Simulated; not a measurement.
The gradient vanishes at this geometry of CH5NSi2 (drawn as [SiH3]C1=N[SiH2]1) (point group Cs).

```xyz
9

Si    -1.7097    -0.0626    -0.0198
C      0.1648    -0.0566     0.1728
N      0.8914    -0.4016     1.1960
Si     1.9220     0.1473    -0.1879
H     -2.1916    -1.4449     0.1721
H     -2.0566     0.4170    -1.3709
H     -2.2842     0.8325     1.0041
H      2.5842     1.4499    -0.0564
H      2.6796    -0.8809    -0.9099
```
Charge 0, spin multiplicity 1.

Task: Minimum or saddle, according to frozen-core MP2/def2-TZVP, restricted?

Result: First-order saddle, 89i cm⁻¹. Vibrational wavenumbers (cm⁻¹): 89i, 180, 226, 418, 568, 579, 633, 664, 680, 699, 935, 962, 966, 976, 1007, 1488, 2299, 2312, 2317, 2337, 2358. The lowest imaginary mode moves mainly H7, H5, H6. Stepping along it and relaxing lowers the energy by 0.75 kcal/mol: the bonds are kept (that point against this one: another conformation, H–Si–C–Si torsions 59/83/180° against 0/83/120°), and the point group is then Cs (minimum).
